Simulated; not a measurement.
Tl41+, 40 electrons, occupied as [Kr] 4d4.

Method: non-relativistic Kohn-Sham, LB94 model potential, spin-polarised, spherical densities, point nucleus; open shells are filled with parallel spins first (spin-orbit coupling, left out, can overturn this in heavy ions); relativity is left out, which matters for an element this heavy; computed with a radial shooting solver on a logarithmic mesh with Libxc functionals.

Energy parts (eV):
| part | energy |
|---|---|
| kinetic | 487652.90 |
| electron-nucleus | -1078219.97 |
| Hartree | 111036.93 |
(The LB94 potential has no energy functional, so no total or exchange-correlation energy is given.)

Orbitals (lengths in bohr, moments of r in powers of bohr; r(90%) holds 90 % of the orbital's charge):
| orbital | occ. | eigenvalue (eV) | r(90%) | <r^4> | <1/r> | <r^2> |
|---|---|---|---|---|---|---|
| 1s up | 1 | -79082.11 | 0.0332 | 5.463e-07 | 80.49 | 0.0004658 |
| 1s down | 1 | -79082.37 | 0.0332 | 5.463e-07 | 80.48 | 0.0004658 |
| 2s up | 1 | -14870.37 | 0.120 | 0.00008717 | 18.98 | 0.007219 |
| 2s down | 1 | -14868.04 | 0.120 | 0.00008712 | 18.98 | 0.007216 |
| 2p up | 3 | -14391.06 | 0.107 | 0.00005444 | 19.03 | 0.005318 |
| 2p down | 3 | -14389.88 | 0.107 | 0.00005439 | 19.03 | 0.005316 |
| 3s up | 1 | -4917.428 | 0.283 | 0.002760 | 7.470 | 0.04334 |
| 3s down | 1 | -4917.860 | 0.283 | 0.002760 | 7.464 | 0.04336 |
| 3p up | 3 | -4693.659 | 0.275 | 0.002415 | 7.429 | 0.03973 |
| 3p down | 3 | -4693.175 | 0.275 | 0.002416 | 7.422 | 0.03976 |
| 3d up | 5 | -4279.815 | 0.248 | 0.001570 | 7.351 | 0.03036 |
| 3d down | 5 | -4277.130 | 0.249 | 0.001574 | 7.345 | 0.03040 |
| 4s up | 1 | -2271.552 | 0.551 | 0.04038 | 3.662 | 0.1712 |
| 4s down | 1 | -2262.920 | 0.551 | 0.04038 | 3.667 | 0.1711 |
| 4p up | 3 | -2171.903 | 0.551 | 0.04005 | 3.614 | 0.1691 |
| 4p down | 3 | -2163.489 | 0.551 | 0.04003 | 3.621 | 0.1690 |
| 4d up | 4 | -1994.130 | 0.545 | 0.03746 | 3.519 | 0.1604 |
| 4d down | 0 | -1986.775 | 0.545 | 0.03735 | 3.531 | 0.1600 |

The highest occupied level is 4d up at -1994.1 eV. Summed over all electrons, <r^2> = 2.674 bohr^2, which gives a Langevin (diamagnetic) susceptibility term of -2.12 x 10^-6 cm^3/mol. The density falls to 0.001 e/bohr^3 at r = 1.02 bohr. The spin density at the nucleus is -2.607 e/bohr^3 (1s 0.823, 2s -8.278, 3s 9.471, 4s -4.623). Spin moment in Bohr magnetons: 4.

Cost: the calculation behind this took 0.18 s of wall time on one thread (processor not recorded).
